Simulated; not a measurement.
`CB(C)[SiH3]` + H₂O → `CB(O)[SiH3]` + CH₄  (formal hydrolysis of a B–C bond)

Program: an electronic-structure code. Geometries: PBE0-D4/def2-TZVP. ΔE: electronic, gas phase. CCSD(T)/CBS is the MP2 limit (def2-TZVPP, def2-QZVPP) plus CCSD(T) − MP2 in def2-TZVPP, frozen cores. This one scheme is used for every species. Functionals use def2-TZVPP. B3LYP here is the variant with VWN-RPA as its local correlation; programs differ in this. HSE06 is defined as in plane-wave codes. Each species was taken in one conformer, which may not be the lowest.

Task: Is it downhill or uphill in electronic energy at CCSD(T)/CBS, and by how much? (An estimate is asked.)

Result: the program gave: Downhill: ΔE = -138.0 kJ/mol.

Task: What do these levels give: LDA (SPW92), PBE0-D4, B3LYP-D4, r2SCAN0-D4, PBE-QIDH, revPBE, BLYP, HSE06, CAM-B3LYP, HF/def2-SVP, MP2/def2-SVP, MP2/CBS(def2)? (Estimate.)

Result: the program gave: LDA (SPW92) -145.3, PBE0-D4 -138.9, B3LYP-D4 -145.9, r2SCAN0-D4 -142.6, PBE-QIDH -141.3, revPBE -143.3, BLYP -152.7, HSE06 -141.5, CAM-B3LYP -151.5, HF/def2-SVP -160.7, MP2/def2-SVP -165.7, MP2/CBS(def2) -137.3 kJ/mol.

Largest T1 diagnostic among the species: 0.013.

In def2-TZVPP, CCSD(T) changes the Hartree–Fock value by +6.2 kJ/mol (the triples alone add −0.7 kJ/mol) and MP2 changes it by +7.0 kJ/mol. Leaving LDA and LC-ωPBE aside and taking each functional with its dispersion term where it has one, the values, not all of them listed here, spread over 11.2 kJ/mol, from CAM-B3LYP-D4 to revPBE-D4.

Wall times of runs on species here (3 to 13 atoms): revPBE-D4/def2-TZVPP single point (4 runs), 0.2 to 2.8 s each; PBE0-D4/def2-TZVP vibrational analysis (4 runs), 0.8 s to 3.1 min each. They ran on 2 to 4 threads of Arm Neoverse V2 or Intel Xeon Platinum 8259CL (where recorded). Some hosts were shared, so the times are rough. The program was a development build.
